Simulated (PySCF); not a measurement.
Estimate the missing entries of this data sheet.

Compound: C3H11NSi2.
InChI=1S/C3H11NSi2/c4-6(5)3-1-2-3/h3,6H,1-2,4H2,5H3/t6-/m0/s1

Conformer (atom-mapped SMILES and torsion angles): `[NH2:1][Si@@H:2]([SiH3:3])[CH:4]1[CH2:5][CH2:6]1`: N1–Si2–C4–C5 -47°, H–N1–Si2–Si3 27°, H–N1–Si2–Si3 166°.

```json
{"property": "point group", "level": "PBE0-D3(BJ)/def2-SVP", "value": "?"}
{"property": "rotational constants A, B, C", "level": "PBE0-D3(BJ)/def2-SVP", "value": "3.411, 1.417, 1.185 GHz"}
{"property": "dipole moment", "level": "wB97X-D/def2-SVPD", "value": "?"}
{"property": "HOMO energy", "level": "wB97X-D/def2-SVPD", "value": "-9.30 eV"}
{"property": "LUMO energy", "level": "wB97X-D/def2-SVPD", "value": "1.70 eV"}
{"property": "lowest singlet excitation", "level": "TDDFT wB97X-D/def2-SVPD", "value": "6.37 eV (195 nm, f = 0.013)"}
{"property": "strongest line among the 10 lowest singlet transitions", "level": "TDDFT wB97X-D/def2-SVPD", "value": "S7 at 7.88 eV (157 nm, f = 0.190)"}
{"property": "lowest triplet excitation (Tamm–Dancoff)", "level": "TDA wB97X-D/def2-SVPD", "value": "?"}
{"property": "static isotropic polarisability", "level": "wB97X-D/def2-SVPD", "value": "99.4 au"}
{"property": "vertical ionisation energy", "level": "ΔSCF wB97X-D/def2-SVPD", "value": "?"}
{"property": "electronic spatial extent ⟨r²⟩ about the centre of nuclear charge", "level": "wB97X-D/def2-SVPD", "value": "1109 bohr²"}
{"property": "13C chemical shifts (computed TMS as zero) by class", "level": "GIAO PBE0/pcSseg-1", "value": "?"}
{"property": "1H chemical shifts (computed TMS as zero) by class", "level": "GIAO PBE0/pcSseg-1", "value": "?"}
{"property": "isotropic shieldings of nuclei other than C and H, by class", "level": "GIAO PBE0/pcSseg-1", "value": "?"}
{"property": "core binding energies", "level": "ΔSCF SCAN, pcX-2 on the ionised atom, pcseg-1 elsewhere, spin-free X2C, 2p3/2 from a spin–orbit splitting computed afterwards within the 2p shell", "value": "Si2p3/2 106.2, Si2p3/2 106.2, C1s 289.9, C1s 290.4, C1s 290.4, N1s 404.5, Si1s 1845.9, Si1s 1846.1 eV"}
```

The electronic properties come from PySCF, for the isolated species, density fitting. Isolated species at its PBE0-D3(BJ)/def2-SVP geometry (one conformer only).

What is the point group?

C1.

Give the 1H chemical shifts (computed TMS as zero) by class.

5.25 (1 H), 3.40 (3 H), 0.64 (1 H), 0.60 (1 H), 0.54 (1 H), 0.44 (1 H), -0.22 (2 H), -0.57 (1 H) ppm.

The dipole moment?

1.16 D.

The 13C chemical shifts (computed TMS as zero) by class?

2.7 (1 C), 2.4 (1 C), -4.8 (1 C) ppm.

The isotropic shieldings of nuclei other than C and H, by class?

264 (1 N), 378 (1 Si), 463 (1 Si) ppm.

The lowest triplet excitation (Tamm–Dancoff)?

6.07 eV.

Give the vertical ionisation energy.

9.42 eV.

With B = h/(8π²I), that is 505.379 GHz u Å² over I, the principal moments of inertia are 148.1, 356.6 and 426.5 u Å² (most abundant isotopes). The vertical singlet–triplet gap S1 − T1 is 0.30 eV (TDDFT singlet less Tamm–Dancoff triplet; S1: HOMO→LUMO, weight 0.78; T1: HOMO→LUMO, weight 0.82). The ΔSCF ionisation energy exceeds −ε(HOMO) by 0.12 eV with wB97X-D. The dipole matches unit charges of opposite sign 0.24 Å apart (1 e·Å = 4.8032 D).

Timing: 4 timed runs behind this (inputs of 17 atoms) took 21 s to 3.7 min of wall time each, on one thread (processor not recorded). Of these: PBE0/pcSseg-1 NMR shielding, 21 s; PBE0-D3(BJ)/def2-SVP geometry optimisation, 2.4 min; TDDFT wB97X-D/def2-SVPD, 3.7 min. This isn't a like-for-like benchmark.
